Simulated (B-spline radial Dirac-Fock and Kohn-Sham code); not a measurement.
# Photoemission from Mt at 4000 eV, detector at θ = 30°, φ = 0°

System: neutral meitnerium, configuration [Rn] 5f14 6d7 7s2 (predicted ground configuration). Method: Dirac-Hartree-Slater photoionisation with a Latter tail; cross sections with all multipoles, angular parameters from the dipole term and its interference with E2. Computed with a radial finite-basis atomic code. Thresholds are orbital energies of the model. For linearly polarised light dσ/dΩ = σ/(4π) [1 + β P₂(cos θ) + (δ + γ cos²θ) sin θ cos φ], with θ from the polarisation vector and φ the angle between the beam and the projection of the electron momentum on the plane normal to the polarisation. The dipole factor is 1 + βP₂ and the non-dipole term is the rest of the bracket. Open shells are filled statistically over j.

Input of the calculation (task.json; shells as n, l, electrons):

```json
{"items": [{
  "Z": 109,
  "q": 0,
  "cfg": [[1, 0, 2], [2, 0, 2], [2, 1, 6], [3, 0, 2], [3, 1, 6], [3, 2, 10], [4, 0, 2], [4, 1, 6], [4, 2, 10], [4, 3, 14], [5, 0, 2], [5, 1, 6], [5, 2, 10], [5, 3, 14], [6, 0, 2], [6, 1, 6], [6, 2, 7], [7, 0, 2]],
  "A": 277,
  "rrms": 6.0196,
  "do": "xps",
  "hv": [51.1, 51.7, 63.4, 96.7, 103.0, 150, 190.0, 300, 364.0, 378.0, 400, 576.0, 771.0, 800, 1000, 1060.0, 1190.0, 1650.0, 2000, 3030.0, 3200.0, 3560.0, 4000, 5060.0, 5700.0, 7920.0, 9251.7, 12100.0, 13600.0]
}]}
```

Run with: `python xray2_run.py task.json out`

```tsv
subshell	threshold (eV)	σ (kb)	β	γ	δ	dipole factor	non-dipole term	dσ/dΩ (kb/sr)
4s	2698.6	6.74	0.85	1.15	0.011	1.531	+0.435	1.05
4p1/2	2476.1	7.09	1.07	1.28	0.011	1.667	+0.484	1.21
4p3/2	1836.9	34.2	1.15	0.34	0.003	1.721	+0.129	5.03
4d3/2	1484.9	45.9	1.03	-0.06	0.015	1.645	-0.016	5.95
4d5/2	1378.0	64.1	1.30	-0.07	0.014	1.815	-0.019	9.16
4f5/2	913.9	43.6	1.08	0.35	0.121	1.676	+0.192	6.48
4f7/2	882.6	53.4	1.07	0.39	0.122	1.669	+0.209	7.97
5s	682.0	2.86	1.19	0.97	-0.002	1.744	+0.363	0.479
5p1/2	583.2	2.80	1.50	0.74	-0.044	1.936	+0.256	0.489
5p3/2	403.6	10.2	1.38	0.16	-0.013	1.860	+0.053	1.55
5d3/2	258.0	10.9	1.25	-0.05	0.020	1.781	-0.007	1.54
5d5/2	231.9	14.9	1.44	-0.01	0.017	1.897	+0.006	2.26
5f5/2	61.68	6.88	1.15	0.46	0.113	1.718	+0.227	1.07
5f7/2	56.46	8.32	1.12	0.50	0.113	1.701	+0.243	1.29
6s	118.2	0.714	1.24	0.90	-0.004	1.775	+0.334	0.120
6p1/2	83.85	0.636	1.56	0.62	-0.043	1.975	+0.210	0.111
6p3/2	48.62	1.88	1.42	0.13	-0.013	1.885	+0.040	0.288
6d3/2	10.58	0.777	1.28	-0.04	0.022	1.802	-0.003	0.111
6d5/2	8.06	0.949	1.45	0.01	0.017	1.909	+0.012	0.145
7s	10.31	0.0828	1.25	0.88	-0.004	1.781	+0.329	0.0139
```
